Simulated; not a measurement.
Reactions of `CO[SiH](N)F`.

Program: an electronic-structure code. Geometries: PBE0-D4/def2-TZVP. ΔE: electronic, gas phase. CCSD(T)/CBS is the MP2 limit (def2-TZVPP, def2-QZVPP) plus CCSD(T) − MP2 in def2-TZVPP, frozen cores. This one scheme is used for every species. Double bonds are as drawn, so ΔE can hold a change between cis and trans. DFT in def2-TZVPP. For Br outer-core shells are correlated without core-valence functions, which leaves a few kJ/mol of doubt a bond. Scalar relativity is left out up to krypton. Each species was taken in one conformer, which may not be the lowest. Close contacts that the SMILES don't draw, and that count in the energies: O···B 1.66 Å in `BC(C)(C)O`.

```
                                                                             reaction  CCSD(T)/CBS(def2) (kcal/mol)
                       `CO[SiH](N)F` + `C/N=C/O` → `N[SiH](F)/N=C/O` + dimethyl ether                          15.1
`CO[SiH](N)F` + `[SiH3][Al]1[CH2][SiH2]1` → `C[SiH2][Al]1[CH2][SiH2]1` + `N[SiH](O)F`                             ?
               `CO[SiH](N)F` + `C=C[SiH2]C(=O)S` → `C=C[Si](N)(F)OC` + `O=C([SiH3])S`                          -0.9
                            `CO[SiH](N)F` + `S[SiH2]Cl` → `CO[SiH](F)S[SiH2]Cl` + NH₃                           0.0
                                            `CO[SiH](N)F` + H₂O → `CO[SiH](N)O` + H–F                             ?
                            `CO[SiH](N)F` + `BC(C)(C)O` → `CO[SiH](N)O` + `BC(C)(C)F`                          14.3
                              `CO[SiH](N)F` + `FC(Br)Br` → `CO[SiH](N)Br` + `FC(F)Br`                          10.0
                                          `CO[SiH](N)F` + HBr → `N[SiH](F)Br` + CH₃OH                           3.6
                                            `CO[SiH](N)F` + H₂O → `CO[SiH](O)F` + NH₃                             ?
                    `CO[SiH](N)F` + `N[SiH](S)Cl` → `N[Si@H](F)S[Si@@H](N)Cl` + CH₃OH                          11.5
```

Q: Fill in the missing values. (Estimate.)

A: The calculation gave: `CO[SiH](N)F` + `[SiH3][Al]1[CH2][SiH2]1` → `C[SiH2][Al]1[CH2][SiH2]1` + `N[SiH](O)F`: -22.8 kcal/mol; `CO[SiH](N)F` + H₂O → `CO[SiH](N)O` + H–F: +11.2 kcal/mol; `CO[SiH](N)F` + H₂O → `CO[SiH](O)F` + NH₃: -10.9 kcal/mol.

Largest T1 diagnostic: 0.017, for `O=C([SiH3])S`.

Wall times of runs on species here (2 to 15 atoms): PBE0-D4/def2-TZVPP single point (27 runs), 0.15 to 12 s each on 2 to 4 threads, plus one NVIDIA H100 GPU for 3 of the runs; MP2/def2-QZVPP single point (20 runs), 4.5 to 49 s each on 2 to 4 threads, plus one NVIDIA H100 GPU for 4 of the runs; PBE0-D4/def2-TZVP relaxation (27 runs), 0.76 s to 2.8 min each on 2 to 4 threads, plus one NVIDIA H100 GPU for 4 of the runs; PBE0-D4/def2-TZVP vibrational analysis (20 runs), 0.8 s to 4.2 min each on 2 to 4 threads. They ran on various AMD EPYC, Arm Neoverse and Intel Xeon processors (where recorded). Some hosts and some GPUs were shared, so the times are rough. The program was a development build.
